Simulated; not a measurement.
Harmonic frequencies (cm⁻¹) at PBE0-D4/def2-TZVP from the program: 81, 145, 223, 422, 479, 670, 744, 965, 1003, 1042, 1070, 1186, 1255, 1312, 1366, 1420, 1449, 1454, 2613, 2995, 3028, 3029, 3086, 3123.

Each molecule was computed in one conformer, which needn't be the lowest.

(1) Which molecule is it?
A. `CBCF`
B. `O[SiH2][SnH2][OH]`
C. `BC(C)F`
D. `BBC(=N)O`

Answers

(1) A.

Wall-clock times of runs on species here: PBE0-D4/def2-TZVP vibrational analysis (4 runs), 81 s to 2.4 min each. They ran on 2 to 4 threads of Arm Neoverse V2 or Intel Xeon Platinum 8559C (where recorded). Some shared hosts; development build.
